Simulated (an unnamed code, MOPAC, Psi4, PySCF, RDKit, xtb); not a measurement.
Noncovalent pair: GeH4 (SMILES [GeH4]) (first 5 atoms) with CH4S (SMILES CS); geometry from B3LYP-D3(BJ)/def2-TZVP, rigid monomers moved along the line of their centres of mass till Ge1···S7 is 3.37 Å.
(charge 0, multiplicity 1):
```xyz
11

Ge     0.000     0.134     0.162
H     -1.524     0.285     0.226
H      0.418    -1.236     0.716
H      0.681     1.245     0.973
H      0.460     0.232    -1.305
C      1.075    -0.257     3.620
S     -0.736    -0.185     3.437
H      1.545    -0.656     2.724
H      1.406     0.770     3.762
H      1.361    -0.843     4.491
H     -0.937    -1.499     3.251
```

```json
[
 {"level": "UFF", "interaction energy (kcal/mol)": "0.98", "minus MP2/CBS(def2-SVPD, def2-TZVPPD) + ΔCCSD(T)/def2-SVPD": "1.60", "cost": "-"},
 {"level": "GFN-FF", "interaction energy (kcal/mol)": "-0.35", "minus MP2/CBS(def2-SVPD, def2-TZVPPD) + ΔCCSD(T)/def2-SVPD": "0.27", "cost": "-"},
 {"level": "AM1", "interaction energy (kcal/mol)": "0.43", "minus MP2/CBS(def2-SVPD, def2-TZVPPD) + ΔCCSD(T)/def2-SVPD": "1.06", "cost": "-"},
 {"level": "PM6", "interaction energy (kcal/mol)": "0.90", "minus MP2/CBS(def2-SVPD, def2-TZVPPD) + ΔCCSD(T)/def2-SVPD": "1.53", "cost": "-"},
 {"level": "PM7", "interaction energy (kcal/mol)": "-2.01", "minus MP2/CBS(def2-SVPD, def2-TZVPPD) + ΔCCSD(T)/def2-SVPD": "-1.39", "cost": "-"},
 {"level": "GFN2-xTB", "interaction energy (kcal/mol)": "-3.28", "minus MP2/CBS(def2-SVPD, def2-TZVPPD) + ΔCCSD(T)/def2-SVPD": "-2.66", "cost": "-"},
 {"level": "HF/3-21G (no counterpoise)", "interaction energy (kcal/mol)": "0.91", "minus MP2/CBS(def2-SVPD, def2-TZVPPD) + ΔCCSD(T)/def2-SVPD": "1.54", "cost": "-"},
 {"level": "HF/6-31G*", "interaction energy (kcal/mol)": "4.07", "minus MP2/CBS(def2-SVPD, def2-TZVPPD) + ΔCCSD(T)/def2-SVPD": "4.69", "cost": "-"},
 {"level": "HF/def2-SVPD", "interaction energy (kcal/mol)": "3.94", "minus MP2/CBS(def2-SVPD, def2-TZVPPD) + ΔCCSD(T)/def2-SVPD": "4.56", "cost": "-"},
 {"level": "PBE-D4/def2-TZVPPD", "interaction energy (kcal/mol)": "-1.24", "minus MP2/CBS(def2-SVPD, def2-TZVPPD) + ΔCCSD(T)/def2-SVPD": "-0.61", "cost": "×1"},
 {"level": "r2SCAN-D4/def2-TZVPPD", "interaction energy (kcal/mol)": "-0.74", "minus MP2/CBS(def2-SVPD, def2-TZVPPD) + ΔCCSD(T)/def2-SVPD": "-0.12", "cost": "×2"},
 {"level": "B3LYP/3-21G (no counterpoise)", "interaction energy (kcal/mol)": "-0.59", "minus MP2/CBS(def2-SVPD, def2-TZVPPD) + ΔCCSD(T)/def2-SVPD": "0.03", "cost": "-"},
 {"level": "B3LYP/6-31G*", "interaction energy (kcal/mol)": "2.83", "minus MP2/CBS(def2-SVPD, def2-TZVPPD) + ΔCCSD(T)/def2-SVPD": "3.45", "cost": "-"},
 {"level": "B3LYP/def2-TZVPPD", "interaction energy (kcal/mol)": "2.52", "minus MP2/CBS(def2-SVPD, def2-TZVPPD) + ΔCCSD(T)/def2-SVPD": "3.15", "cost": "×1"},
 {"level": "wB97M-V/def2-TZVPPD", "interaction energy (kcal/mol)": "-1.18", "minus MP2/CBS(def2-SVPD, def2-TZVPPD) + ΔCCSD(T)/def2-SVPD": "-0.55", "cost": "×4"},
 {"level": "MP2/def2-SVPD", "interaction energy (kcal/mol)": "0.10", "minus MP2/CBS(def2-SVPD, def2-TZVPPD) + ΔCCSD(T)/def2-SVPD": "0.72", "cost": "-"},
 {"level": "MP2/CBS(def2-SVPD, def2-TZVPPD)", "interaction energy (kcal/mol)": "-0.92", "minus MP2/CBS(def2-SVPD, def2-TZVPPD) + ΔCCSD(T)/def2-SVPD": "-0.30", "cost": "-"},
 {"level": "SCS-MP2/def2-TZVPPD", "interaction energy (kcal/mol)": "0.42", "minus MP2/CBS(def2-SVPD, def2-TZVPPD) + ΔCCSD(T)/def2-SVPD": "1.05", "cost": "-"},
 {"level": "MP2/CBS(def2-SVPD, def2-TZVPPD) + ΔCCSD(T)/def2-SVPD", "interaction energy (kcal/mol)": "-0.63", "minus MP2/CBS(def2-SVPD, def2-TZVPPD) + ΔCCSD(T)/def2-SVPD": "0.00", "cost": "×5"},
 {"level": "SAPT0/aug-cc-pVDZ", "interaction energy (kcal/mol)": "-1.17", "minus MP2/CBS(def2-SVPD, def2-TZVPPD) + ΔCCSD(T)/def2-SVPD": "-0.55", "cost": "-"}
]
```

 The comparison column counts from a level with limits of its own.

The rows run from -3.28 (GFN2-xTB) to 4.07 kcal/mol (HF/6-31G*).

Interaction energies are E(AB) − E(A) − E(B) at the monomers' geometry in the complex; basis-set methods are counterpoise corrected. Rows marked so take none. RDKit's UFF carries no charges.

Frozen-core correlation. Filled d and f shells under p-block atoms count as core. CBS: X⁻³ extrapolation of the correlation energy, Hartree–Fock from the larger set. Rows in 3-21G, 6-31G* carry no dispersion term and start afresh at each structure (6-31G* with six Cartesian d functions); the Pople sets are all-electron and without relativity. The state reached by AM1, PM6, PM7 isn't checked; PM7 holds dispersion and hydrogen-bond terms.

The values were computed with the unnamed code (Gaussian orbitals); MOPAC for AM1, PM6, PM7 (differences of heats of formation); Psi4 for SAPT; PySCF for 3-21G rows, 6-31G* rows, the dispersion terms; RDKit for the force fields; xtb for the GFN methods.

Costs are rough ratios of core time to PBE/def2-TZVPPD (about 16 s over the structures, on one shared machine); a dash marks a level with no comparable run of its own.

The unnamed code is a first-principles code.
